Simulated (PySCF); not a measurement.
Compound: Mo(CO)6, C₆MoO₆ (singlet state).
Bonds: Mo1–C2, Mo1–C4, Mo1–C6, Mo1–C8, Mo1–C10, Mo1–C12, C2–O3, C4–O5, C6–O7, C8–O9, C10–O11, C12–O13.

Computed with PBE0-D3(BJ)/def2-SVP geometry optimisation, gas phase, def2 core potentials past Kr (PySCF 2.14.0).

**Question.** What internal coordinates does the optimisation give?

**Answer.** 
```
                   bond  length (pm)
Mo1–C2 and 5 like bonds        205.3
 C2–O3 and 5 like bonds        114.1
```

Bonds in one row agree within 1 pm and their mean is given. A selection of angles:
```
    angle  degrees
C2–Mo1–C4    179.9
C2–Mo1–C6     90.1
Mo1–C2–O3    179.9
```

Mo1 (molybdenum bonded to 6 C) is octahedral (the three widest angles are 179.9°, 179.9° and 179.9°, the others run from 89.9° to 90.1°). All 6 C–Mo bonds measure 2.053 Å. All 6 C–O bonds measure 1.141 Å.

Point group: Oh (every atom within 0.08 Å of its image). No frequency check.

Cost: the PBE0-D3(BJ)/def2-SVP geometry optimisation behind this (13 atoms in its input) took 4 min (wall time) on one thread of Intel Xeon Platinum 8488C, with a peak memory of 0.97 GiB. The host was shared with other jobs.
